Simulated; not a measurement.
**Energy profile**

The step: C₂H₈BNS ([CH3][N]([CH3])[BH][SH]) → BHS ([BH][S]) + C₂H₇N (CNC) (still joined by a long B–N bond); bonds formed: N2–H6; bonds broken: S5–H6; bonds weakened to dative contacts: B1–N2 (atoms numbered as in the saddle structure below).

B1  (-0.749, 1.047, 0.817)
N2  (0.191, 0.104, 0.065)
C3  (0.210, -1.261, 0.567)
C4  (0.091, 0.177, -1.384)
S5  (0.307, 2.196, 1.598)
H6  (1.006, 1.066, 0.724)
H7  (-1.937, 0.923, 0.800)
H8  (1.035, -1.814, 0.108)
H9  (0.360, -1.250, 1.649)
H10  (-0.727, -1.789, 0.350)
H11  (0.155, 1.220, -1.702)
H12  (0.914, -0.378, -1.842)
H13  (-0.856, -0.241, -1.750)
(Å)

Electronic energies by CCSD(T) at an estimated basis limit (MP2 extrapolated from triple and quadruple zeta, plus CCSD(T) − MP2 in triple zeta), on PBE0-D4/def2-TZVP structures; C₂H₈BNS, closed shell; no counterpoise correction. Computed with an electronic-structure code (basis: def2-TZVPP and def2-QZVPP); correlated methods freeze the cores. Extrapolation: Hartree–Fock as exp(−7.88 √X), correlation as X^−2.97.

(1) Give the profile in eV, counted from the start structure. (To be estimated.)

No T1 diagnostic of these runs exceeds 0.020.

Answers

(1) By the calculation:
```json
{"point": "start structure", "eV": "0.000"}
{"point": "saddle", "eV": "1.816"}
{"point": "end structure", "eV": "0.802"}
{"point": "separated: BHS (linked as [BH][S]; B1, S5, H7; singlet) + C₂H₇N (linked as [CH3][NH][CH3]; N2, C3, C4, H6, H8, H9, H10, H11, H12, H13; singlet)", "eV": "1.814"}
```

For scale, one of the runs: CCSD(T)/def2-TZVPP, 278 basis functions, launched by `dft run in.yaml --threads 8 --pin off --events-out ev --progress --plain --max-ram 19148MiB`. The run took 37 s on 8 CPU threads of an AMD EPYC 9R45 (shared host), with 7.9 GiB of host memory at its peak.
